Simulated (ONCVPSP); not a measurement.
# Building the ONCV potential for technetium (Tc) (PBE, scalar-relativistic).

```json
{
 "Element": "technetium",
 "Generator": "ONCVPSP 4.0.1",
 "Type": "optimised norm-conserving Vanderbilt (ONCV)",
 "Functional": "PBE",
 "Relativity": "scalar-relativistic",
 "Frozen core": "[Kr]",
 "Valence charge": "7",
 "Reference configuration": "4d5.5 5s1.5",
 "Partial waves": "5s: rc 2.05 bohr, ncon 5, nbas 10, qcut 3.7 1/bohr, 1 projector; p scattering state at 0.06 Ha: rc 2.30 bohr, ncon 4, nbas 7, qcut 3.7 1/bohr, 1 projector; 4d: rc 2.40 bohr, ncon 4, nbas 8, qcut 7.9 1/bohr, 2 projectors, debl 1 Ha",
 "Local potential": "polynomial inside 1.65 bohr (lpopt 3, dvloc0 0 Ha)",
 "Core correction": "Teter function, fcfact 3.5, rcfact 1.45"
}
```

**Question.** Does the generator finish with these settings?

**Answer.** No. ONCVPSP 4.0.1 stopped with "optimize: ERROR ps0norm > uunorm, code will stop": the continuity conditions at rc already need more norm inside rc than the all-electron wave has, so norm conservation cannot be met. It happened in the s channel.

The ONCVPSP run behind this lasted 0.37 s of wall time on one thread (processor not recorded).
